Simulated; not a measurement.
Ag II, configuration [Kr] 4d9.75 5p0.25 (fractional occupations, a model configuration). Method: scalar-relativistic Kohn-Sham, TASK exchange with Perdew-Wang LDA correlation, spin-polarised, spherical densities, finite nucleus; open shells are filled with parallel spins first (spin-orbit coupling, left out, can overturn this in heavy ions); meta-GGA in the generalised Kohn-Sham scheme; Fermi nuclear charge, rms radius 4.5454 fm; computed with a radial shooting solver on a logarithmic mesh with Libxc functionals.

Normalised radial functions P(r) = r R(r), r in bohr:

```
   r/bohr * 4s up (the largest magnitude, 1.22, reaches the edge; | marks zero)
 0.001449                             |*
 0.001673                             | *
 0.001947                             | *
 0.002267                             | *
 0.002639                             | *
 0.003073                             |  *
 0.003577                             |  *
 0.004131                             |  *
 0.004809                             |   *
 0.005599                             |   *
 0.006518                             |   *
 0.007588                             |    *
 0.008833                             |    *
   0.0102                             |     *
  0.01188                             |     *
  0.01383                             |     *
   0.0161                             |     *
  0.01874                             |     *
  0.02181                             |    *
  0.02519                             |   *
  0.02933                             |  *
  0.03414                             | *
  0.03975                             *
  0.04627                           * |
  0.05344                        *    |
  0.06221                      *      |
  0.07242                    *        |
  0.08431                   *         |
  0.09815                   *         |
   0.1143                     *       |
    0.132                        *    |
   0.1536                            *|
   0.1788                             |    *
   0.2082                             |         *
   0.2424                             |             *
   0.2822                             |              *
   0.3259                             |            *
   0.3794                             |       *
   0.4417                             *
   0.5142                   *         |
   0.5986           *                 |
   0.6913     *                       |
   0.8048  *                          |
   0.9369   *                         |
    1.091       *                     |
     1.27             *               |
    1.478                  *          |
    1.707                      *      |
    1.987                         *   |
    2.314                           * |
    2.693                            *|
    3.135                             *
     3.65                             *
    4.216                             *
    4.908                             *
    5.713                             *
    6.651                             *
    7.743                             *
    9.014                             *
    10.41                             *
    12.12                             *
    14.11                             *
```

4s up: eigenvalue -108.26 eV, 3 radial nodes at r = 0.0391, 0.157, 0.439 bohr, <r> = 0.920 bohr, 90 % of the charge inside 1.34 bohr.

The calculation behind this took 0.22 s of wall time on one thread (processor not recorded).
